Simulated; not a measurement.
Relaxation of AlH2(iPr) (C₃H₉Al) with RKS r2SCAN-D4/def2-SVP.

```sh
$ dft run in.yaml --threads 4 --pin off --events-out ev --progress --plain --max-ram 3916MiB
```

```yaml
crystal:
  periodic: [false, false, false]
  atoms:
    - {symbol: Al, position_ang: [1.304290, 1.335840, -0.141610]}
    - {symbol: H, position_ang: [2.172480, 1.811020, 1.051790]}
    - {symbol: H, position_ang: [1.200050, 2.310130, -1.344310]}
    - {symbol: C, position_ang: [0.265390, -0.391400, -0.132960]}
    - {symbol: C, position_ang: [-0.911860, -0.203360, -1.105850]}
    - {symbol: C, position_ang: [-0.223220, -0.730180, 1.285130]}
    - {symbol: H, position_ang: [0.835850, -1.267020, -0.488050]}
    - {symbol: H, position_ang: [-0.545730, 0.134430, -2.078570]}
    - {symbol: H, position_ang: [-1.598070, 0.556850, -0.730170]}
    - {symbol: H, position_ang: [-1.471390, -1.127780, -1.251550]}
    - {symbol: H, position_ang: [-0.751320, -1.684420, 1.310530]}
    - {symbol: H, position_ang: [0.621990, -0.787920, 1.973160]}
    - {symbol: H, position_ang: [-0.898470, 0.043820, 1.652450]}
basis:
  gaussian: {orbitals: def2-SVP}
hamiltonian: {xc: r2scan, dispersion: d4}
scf: {omitted_lower_state_checks: [starts]}
output: {orbitals: {seedname: orbitals}}
relax: {f_tol: 0.02, max_steps: 100}
```

Hardware: 4 threads of Intel Xeon 6975P-C on a shared host. Wall time 7 s.

Positions (Å) and forces (eV/Å) at steps 1, 2, 3, 4, 6, 7 of 7:

```xyz
13
step=1 energy=-9846.8023 eV
Al    1.304    1.336   -0.142   -0.266   -0.917   -0.019
H     2.172    1.811    1.052    0.332    0.103    0.575
H     1.200    2.310   -1.344   -0.110    0.329   -0.543
C     0.265   -0.391   -0.133   -0.137    0.438    0.062
C    -0.912   -0.203   -1.106    0.617    0.003    0.201
C    -0.223   -0.730    1.285    0.434    0.222   -0.496
H     0.836   -1.267   -0.488    0.359    0.098   -0.093
H    -0.546    0.134   -2.079   -0.079    0.043   -0.385
H    -1.598    0.557   -0.730   -0.390    0.287    0.060
H    -1.471   -1.128   -1.252   -0.335   -0.368   -0.053
H    -0.751   -1.684    1.311   -0.290   -0.371    0.063
H     0.622   -0.788    1.973    0.189   -0.106    0.364
H    -0.898    0.044    1.652   -0.325    0.240    0.261
13
step=2 energy=-9846.9082 eV
Al    1.339    1.337   -0.130   -0.274   -0.223   -0.001
H     2.205    1.767    1.130    0.095   -0.005    0.056
H     1.208    2.305   -1.380    0.082    0.098   -0.097
C     0.260   -0.338   -0.136   -0.083    0.182    0.030
C    -0.929   -0.213   -1.115    0.287   -0.007    0.085
C    -0.217   -0.718    1.281    0.137    0.052   -0.234
H     0.913   -1.160   -0.500    0.022    0.041   -0.007
H    -0.604    0.067   -2.131   -0.007   -0.028    0.012
H    -1.638    0.562   -0.781   -0.081    0.044    0.012
H    -1.494   -1.156   -1.195   -0.061   -0.073    0.016
H    -0.767   -1.672    1.276   -0.090   -0.107    0.024
H     0.621   -0.822    1.987    0.042   -0.021    0.049
H    -0.897    0.043    1.693   -0.070    0.048    0.055
13
step=3 energy=-9846.9230 eV
Al    1.318    1.361   -0.128    0.046    0.018   -0.007
H     2.232    1.748    1.127   -0.034   -0.018   -0.054
H     1.266    2.338   -1.396    0.017   -0.045    0.066
C     0.251   -0.306   -0.129   -0.169    0.014    0.005
C    -0.935   -0.222   -1.110    0.041   -0.027    0.006
C    -0.222   -0.722    1.277    0.028    0.019   -0.028
H     0.935   -1.103   -0.498   -0.010    0.050    0.010
H    -0.619    0.021   -2.140   -0.003   -0.023    0.082
H    -1.658    0.558   -0.805    0.025   -0.050   -0.013
H    -1.497   -1.176   -1.153    0.032    0.054    0.005
H    -0.783   -1.676    1.252    0.025    0.029   -0.011
H     0.615   -0.852    1.985   -0.024    0.015   -0.042
H    -0.903    0.030    1.717    0.027   -0.036   -0.019
13
step=4 energy=-9846.9268 eV
Al    1.321    1.363   -0.125    0.039    0.049   -0.011
H     2.243    1.734    1.127   -0.020   -0.021   -0.025
H     1.295    2.338   -1.390    0.010   -0.024    0.027
C     0.238   -0.290   -0.127   -0.119    0.004    0.010
C    -0.945   -0.226   -1.110    0.005   -0.005    0.018
C    -0.223   -0.718    1.276   -0.010   -0.009   -0.002
H     0.935   -1.075   -0.498    0.010    0.005   -0.001
H    -0.625    0.013   -2.139   -0.001   -0.005    0.029
H    -1.679    0.545   -0.814    0.026   -0.031   -0.007
H    -1.494   -1.186   -1.149    0.027    0.026    0.002
H    -0.771   -1.679    1.247    0.025    0.025    0.000
H     0.619   -0.840    1.978   -0.015    0.010   -0.021
H    -0.913    0.022    1.724    0.024   -0.024   -0.020
13
step=6 energy=-9846.9258 eV rejected
Al    1.351    1.357   -0.127   -0.151    0.094    0.006
H     2.273    1.704    1.127    0.023   -0.044   -0.008
H     1.360    2.328   -1.393    0.041   -0.014   -0.022
C     0.213   -0.258   -0.123    0.027   -0.092   -0.009
C    -0.967   -0.236   -1.108    0.073    0.135   -0.027
C    -0.231   -0.709    1.277    0.023   -0.014   -0.017
H     0.936   -1.020   -0.499   -0.017   -0.040    0.023
H    -0.654    0.035   -2.131   -0.011   -0.012    0.031
H    -1.727    0.503   -0.799   -0.033   -0.002   -0.010
H    -1.480   -1.214   -1.168    0.037   -0.014    0.039
H    -0.727   -1.697    1.242   -0.008   -0.008    0.013
H     0.611   -0.789    1.984    0.003    0.003   -0.012
H    -0.958   -0.005    1.718   -0.006    0.008   -0.005
13
step=7 energy=-9846.9294 eV
Al    1.328    1.367   -0.126    0.004   -0.002    0.002
H     2.259    1.701    1.125    0.001    0.002    0.000
H     1.351    2.329   -1.399    0.001    0.001   -0.002
C     0.218   -0.267   -0.123   -0.002    0.007    0.000
C    -0.959   -0.228   -1.108   -0.004   -0.003    0.005
C    -0.228   -0.713    1.277   -0.006   -0.003   -0.002
H     0.934   -1.036   -0.497    0.002   -0.001   -0.001
H    -0.643    0.032   -2.131   -0.001    0.002   -0.001
H    -1.717    0.515   -0.805    0.002   -0.002    0.001
H    -1.477   -1.204   -1.160    0.000   -0.001   -0.002
H    -0.737   -1.694    1.247    0.002    0.000    0.001
H     0.617   -0.801    1.980   -0.001    0.002    0.000
H    -0.946    0.000    1.721    0.002   -0.001   -0.002
```
